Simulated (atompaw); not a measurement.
**Scattering properties, PAW (atompaw) potential for Pr (Z = 59)**

praseodymium, PAW, made with atompaw 4.2.0.5 (PBEsol, scalar-relativistic). Core [Kr] 4d10 5s2, reference 4f2.5 5p6 5d0.5 6s2 6p0. Waves: 6s (bound): rc 3.00 bohr; 6s channel at 0.9 Ry: rc 3.00 bohr; 5p (bound): rc 2.40 bohr; 6p (bound, empty): rc 3.00 bohr; 5d (bound): rc 3.00 bohr; 5d channel at 4.5 Ry: rc 3.00 bohr; 4f (bound): rc 1.15 bohr; 4f channel at 3.2 Ry: rc 1.15 bohr. Local part: bessel scheme, radius 2.40 bohr. Core correction: smooth core density matched at 1.65 bohr. Augmentation charge: gaussian compensation charge, radius 2.35 bohr; PAW radius 3.00 bohr; waves and projectors: custom polynom2 7 10 vanderbiltortho.

The phase is arctan(r·u′/u) with u = r·R(r), unwrapped; energies in Ry, scanned from -4 to 5 Ry. A pole is an energy at which the radial function vanishes at the test radius. The pseudo phase is shifted by a multiple of π to meet the all-electron one at the reference energy, and phase errors are pseudo minus all-electron; the curves can meet again beyond the range given. Levels narrower than the energy grid can be missing from the lists of poles. Where the grid stepped over a known ghost or core level, its pole and its step of π were put in at the level’s energy.

| channel | radius (bohr) | reference energy (Ry) | poles, all-electron | poles, pseudo | unbroken range about the reference energy with phases within 0.05 rad | phase error 1 Ry above the reference energy (rad) |
| --- | --- | --- | --- | --- | --- | --- |
| s | 3.02 | -0.27 | -2.90, 2.68 | -0.79, 2.70 | -0.7 to 4.1 | +0.000 |
| p | 3.02 | -0.09 | -1.47, 3.90 | -1.47, 3.09 | below 2.8 | -0.003 |
| d | 3.02 | -0.18 | 0.63 | 0.74 | below 1.3 | +0.034 |
| f | 3.02 | -0.26 | -0.21, 3.24 | -0.21, 3.24 | the whole range | +0.005 |

A Bessel basis up to 400 Ry misses an occupied level by 0.26 Ry, so cutoffs were not judged. Note: ghost state, extra bound levels that the all-electron valence spectrum of the same l lacks: s at -10.7 eV (other channels not judged).

Phases in the d channel:

```json
{"E (Ry)": "-4.00", "all-electron": "1.399", "pseudo": "1.411"}
{"E (Ry)": "-3.52", "all-electron": "1.386", "pseudo": "1.399"}
{"E (Ry)": "-3.04", "all-electron": "1.370", "pseudo": "1.384"}
{"E (Ry)": "-2.56", "all-electron": "1.348", "pseudo": "1.364"}
{"E (Ry)": "-2.08", "all-electron": "1.317", "pseudo": "1.335"}
{"E (Ry)": "-1.60", "all-electron": "1.268", "pseudo": "1.289"}
{"E (Ry)": "-1.12", "all-electron": "1.173", "pseudo": "1.197"}
{"E (Ry)": "-0.64", "all-electron": "0.880", "pseudo": "0.909"}
{"E (Ry)": "-0.16", "all-electron": "-0.716", "pseudo": "-0.716"}
{"E (Ry)": "0.32", "all-electron": "-1.446", "pseudo": "-1.425"}
{"E (Ry)": "0.80", "all-electron": "-1.616", "pseudo": "-1.583"}
{"E (Ry)": "1.28", "all-electron": "-1.717", "pseudo": "-1.669"}
{"E (Ry)": "1.76", "all-electron": "-1.822", "pseudo": "-1.750"}
{"E (Ry)": "2.24", "all-electron": "-1.999", "pseudo": "-1.870"}
{"E (Ry)": "2.72", "all-electron": "-2.513", "pseudo": "-2.174"}
{"E (Ry)": "3.20", "all-electron": "-3.808", "pseudo": "-3.444"}
{"E (Ry)": "3.68", "all-electron": "-4.341", "pseudo": "-4.305"}
{"E (Ry)": "4.16", "all-electron": "-4.512", "pseudo": "-4.510"}
{"E (Ry)": "4.64", "all-electron": "-4.596", "pseudo": "-4.595"}
```

Run time: the atompaw run behind this took 22 s (wall time) on one thread (processor not recorded).
